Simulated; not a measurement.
A nudged elastic band was laid between two geometries of C₃H₈AlB (13 atoms, charge 0, multiplicity 1).

Level of theory: RKS PBE0-D4/cc-pVDZ.

```yaml
movable_images: 9
climbing_image: yes
spring: 5.0 eV/Å²
optimiser: quadratic models (default)
start_path: through a guess of the saddle point
force_threshold: 0.03 eV/Å
iteration_limit: 60
end_points: relaxed
```

Initial state:

```xyz
13
Properties=species:S:1:pos:R:3
C -1.747 0.681 0.476
C -0.396 1.208 -0.006
B 0.686 0.095 -0.226
C 0.698 -1.370 -0.072
Al 2.525 -0.448 -0.738
H -2.478 1.492 0.619
H -1.649 0.150 1.437
H -2.179 -0.031 -0.245
H -0.522 1.771 -0.948
H 0.000 1.952 0.709
H -0.165 -1.962 0.265
H 1.521 -2.105 -0.255
H 3.727 -1.469 -1.002
```

Final state:

```xyz
13
Properties=species:S:1:pos:R:3
C -1.735 0.683 0.518
C -0.353 1.212 0.138
B 0.696 0.096 -0.193
C 0.652 -1.376 -0.231
Al 2.530 -0.445 -0.727
H -2.172 0.084 -0.297
H -2.441 1.498 0.744
H -1.684 0.033 1.406
H -0.432 1.892 -0.729
H 0.047 1.847 0.949
H -0.245 -1.969 0.001
H 1.454 -2.116 -0.478
H 3.702 -1.473 -1.086
```

(1) Which bonds break or form, and what moves?

(2) What energy profile does the band end with?

(3) What is the geometry of the highest image?

(4) What are the harmonic wavenumbers there?

Results:

(1) No bond is made or broken. The dihedral H6–C1–C2–B3 goes from 180 to -60°. The two ends are copies of one structure, up to a mirror image or an exchange of like atoms.

(2) The forces met the threshold. The highest image is number 6 of 0 to 10, 0.131 eV above the ends, which have the same energy within 2 meV. A vibrational analysis at the climbing image gives one clearly imaginary mode, 246i cm⁻¹: a first-order saddle point.

| image | path coordinate (Å) | energy (eV) | dihedral H6–C1–C2–B3 (°) |
| --- | --- | --- | --- |
| 0 | 0.00 | 0.000 | 180 |
| 1 | 0.31 | 0.004 | -174 |
| 2 | 0.62 | 0.022 | -165 |
| 3 | 0.94 | 0.053 | -154 |
| 4 | 1.25 | 0.090 | -143 |
| 5 | 1.56 | 0.119 | -131 |
| 6 | 1.87 | 0.131 | -120 |
| 7 | 2.33 | 0.108 | -103 |
| 8 | 2.78 | 0.057 | -87 |
| 9 | 3.23 | 0.014 | -72 |
| 10 | 3.68 | 0.000 | -60 |

(3) 
```xyz
13
Properties=species:S:1:pos:R:3
C -1.776 0.705 0.475
C -0.380 1.192 0.043
B 0.687 0.073 -0.208
C 0.697 -1.398 -0.145
Al 2.549 -0.444 -0.670
H -2.556 1.014 -0.237
H -2.063 1.107 1.459
H -1.833 -0.392 0.552
H -0.450 1.802 -0.874
H 0.033 1.893 0.790
H -0.174 -2.015 0.126
H 1.522 -2.123 -0.354
H 3.763 -1.449 -0.943
```

(4) 246i, 55, 150, 167, 327, 395, 404, 435, 480, 556, 749, 765, 812, 945, 1002, 1012, 1059, 1221, 1243, 1381, 1405, 1426, 1470, 1473, 1532, 1878, 2937, 3052, 3062, 3085, 3115, 3136, 3143 cm⁻¹.

Time of the run: 5.7 min on 2 threads of Intel(R) Xeon(R) 6975P-C (Granite Rapids) (shared host), peak memory 0.3 GiB.
